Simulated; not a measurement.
Complexes of Cr with 4 d electrons: PBE-D4/def2-SVP single points on relaxed structures, gas phase. HOMO and LUMO are taken over both spins. Binding counts from free atoms in the multiplicity of their measured ground term, without zero-point energy. Singlets are spin-restricted. Names give formal oxidation states. A dash marks a value that wasn't run or was left out as unsound. The structures are stationary points that may keep the symmetry of their start. Remarks come from the PBE and PBE0 runs and from stability tests at other levels; not every state was tested. HOMO above LUMO (over both spins in singlets and doublets, within one spin in higher multiplets; at PBE or PBE0), or a gap under 0.15 eV within one spin, warns that the state may not be the lowest or that an electron is smeared out.

(1) Estimate the order by HOMO (eV), lowest first.
A. Cr(tmeda)(hfac)2 (C16H18CrF12N2O4) (quintet)
B. trans-Cr(acnac)2 (C10H16CrN2O2) (quintet)
C. Cr(SH)2 (CrH2S2) (quintet)
D. CrF2 (quintet)
E. CrMe2 (C2H6Cr) (quintet)
F. trans-Cr(H2O)2(hfac)2 (C10H6CrF12O6) (quintet)
G. [Cr(H2O)4]2+ (CrO4H8²⁺) (quintet)
H. Cr tetrapyrazinoporphyrazine (C24H8CrN16) (quintet)
I. CrBr2 (quintet)

(1) G (-15.01), H (-5.73), I (-5.61), C (-5.49), D (-5.20), E (-4.34), F (-3.99), B (-3.35), A (-3.29).

In full:

```tsv
species	atoms	state	geometry	HOMO (eV)	LUMO (eV)	gap (eV)	binding per atom (eV)	point group (within 0.1 Å)	remarks
Cr(SH)2 (CrH2S2)	5	quintet	PBE-D4/def2-TZVP	-5.49	-4.46	1.03	2.74	C2h	spin-contaminated (⟨S²⟩ up to 6.18)
[Cr(H2O)4]2+ (CrO4H8²⁺)	13	quintet	B3LYP-D4/def2-SVP	-15.01	-12.84	2.17	–	D4	–
Cr tetrapyrazinoporphyrazine (C24H8CrN16)	49	quintet	r2SCAN-D4/def2-SVP	-5.73	-4.38	1.35	6.06	–	–
CrBr2	3	quintet	PBE-D4/def2-TZVP	-5.61	-5.61	0.01	2.32	D∞h	near-degenerate levels, gap within one spin near zero, spin-contaminated (⟨S²⟩ up to 6.12)
CrMe2 (C2H6Cr)	9	quintet	PBE-D4/def2-TZVP	-4.34	-2.30	2.03	3.51	C2v	–
Cr(tmeda)(hfac)2 (C16H18CrF12N2O4)	53	quintet	r2SCAN-D4/def2-SVP	-3.29	-3.29	0.00	–	–	near-degenerate levels, triplet 0.35 eV lower at PBE0-D4/def2-SVP (not tabulated)
trans-Cr(acnac)2 (C10H16CrN2O2)	31	quintet	PBE-D4/def2-SVP	-3.35	-2.14	1.22	4.72	–	–
CrF2	3	quintet	B3LYP-D4/def2-TZVP	-5.20	-4.52	0.68	3.52	C2v	–
trans-Cr(H2O)2(hfac)2 (C10H6CrF12O6)	35	quintet	PBE-D4/def2-SVP	-3.99	-3.72	0.26	4.98	–	triplet lower at PBE
```

The gap (eV) runs from 0.00 (Cr(tmeda)(hfac)2) to 2.17 ([Cr(H2O)4]2+).

Run times: 29 of the runs behind this (inputs of 3 to 53 atoms) took 1.2 s to 3.2 min of wall time each (median 10 s), on 2 to 4 threads of various AMD EPYC, Arm Neoverse and Intel Xeon processors, plus one NVIDIA H100 GPU for 14 of the runs. Of these: PBE0-D4/def2-TZVP single point (6 runs, 3 to 31 atoms), 3.7 to 83 s each on 2 to 4 threads, plus one NVIDIA H100 GPU for one of the runs; B3LYP-D4/def2-SVP relaxation (13 atoms), 10 s on 4 threads; PBE-D4/def2-SVP relaxation (2 runs, 31 to 35 atoms), 15 s to 2.2 min each on one NVIDIA H100 GPU, with 2 threads; B3LYP-D4/def2-TZVP relaxation (3 atoms), 2.9 min on 2 threads. The times give a sense of scale, and aren't a controlled comparison. The hosts and some GPUs were shared, so the times are rough. The program was a development build.
